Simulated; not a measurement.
Relaxation path of dimethyl telluride (intended: SMILES C[Te]C) (flat 2D drawing taken as the geometry). Calculation: PBE/def2-TZVP with def2 ECPs, restricted.

```xyz
9

C      1.8815     0.0007     0.0000
Te     0.0001    -1.0856     0.0000
C     -1.8813     0.0007     0.0000
H      2.8190     0.5419     0.0000
H      2.4221    -0.9357     0.0000
H      1.3409     0.9370     0.0000
H     -2.8184     0.5417     0.0000
H     -2.4233    -0.9381     0.0000
H     -1.3405     0.9373     0.0000
```
Charge 0, spin multiplicity 1.

Energy above the end point at the optimiser's evaluations (trial steps that it rejected included):

(evaluation, kcal/mol): (1, 205.06); (2, 184.04); (3, 169.55); (4, 150.88); (5, 140.62); (6, 125.82); (7, 104.32); (8, 85.62); (9, 66.94); (10, 50.19); (11, 34.10); (12, 21.28); (13, 13.45); (14, 9.20); (15, 4.87); (16, 2.39); (17, 1.64); (18, 0.97); (19, 0.56); (20, 0.26); (21, 0.07); (22, 0.01); (23, 0.00); (24, 0.00); (25, 0.00); (26, 0.00); (27, 0.00)

Distances along the way (Å):

```tsv
evaluation	C3–H7	C1–H6	C1–H5
1	1.08	1.08	1.08
6	1.08	1.09	1.14
11	1.15	1.11	1.12
16	1.11	1.10	1.11
21	1.10	1.10	1.09
27	1.10	1.10	1.10
```

Outcome: the intended bonds are there; minimum (C2v). The run left the plane of its flat start without a push: numerical noise or an electronic solution of lower symmetry broke it.
